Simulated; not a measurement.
The numbers below are computed, except where a source is named.
Cu II, configuration [Ar] 3d10 (the NIST ground configuration).

Code: a radial shooting solver on a logarithmic mesh with Libxc functionals. Model: non-relativistic Kohn-Sham, PBE, spin-polarised, spherical densities, point nucleus.

Energy parts (hartree):
| part | energy |
|---|---|
| total | -1639.99952 |
| kinetic | 1638.82020 |
| electron-nucleus | -3917.28855 |
| Hartree | 705.23812 |
| exchange-correlation | -66.76928 |

Orbitals (lengths in bohr, moments of r in powers of bohr; <r^-3> diverges for s and p1/2; r(90%) holds 90 % of the orbital's charge):
| orbital | occ. | eigenvalue (hartree) | r(90%) | <r> | <r^-3> | <r^4> |
|---|---|---|---|---|---|---|
| 1s | 2 | -321.7412 | 0.0942 | 0.05290 | - | 0.00003583 |
| 2s | 2 | -38.51917 | 0.369 | 0.2387 | - | 0.007808 |
| 2p | 6 | -33.80728 | 0.339 | 0.2078 | 674.0 | 0.005639 |
| 3s | 2 | -4.39133 | 1.09 | 0.7231 | - | 0.6005 |
| 3p | 6 | -2.92800 | 1.17 | 0.7552 | 84.51 | 0.8174 |
| 3d | 10 | -0.50536 | 1.82 | 1.009 | 7.641 | 6.275 |
| 4s | 0 | -0.42585 | 4.00 | 2.640 | - | 107.5 |
| 4p | 0 | -0.23780 | 5.33 | 3.475 | 2.964 | 339.1 |

The highest occupied level is 3d at -13.752 eV. Summed over all electrons, <r^2> = 19.78 bohr^2, which gives a Langevin (diamagnetic) susceptibility term of -15.7 x 10^-6 cm^3/mol. The electron density at the nucleus is 1.664e+04 e/bohr^3. The density falls to 0.001 e/bohr^3 at r = 3.31 bohr. Virial ratio -V/T = 2.00072. For comparison, the ionisation energy in NIST's Atomic Spectra Database is 20.292 eV (measured). In exact Kohn-Sham theory the highest level is minus the ionisation energy, but local and semilocal functionals leave it too shallow, through self-interaction and a potential that decays too fast; potentials with the right tail come closer.

Timing: the calculation behind this took 0.15 s of wall time on one thread (processor not recorded).
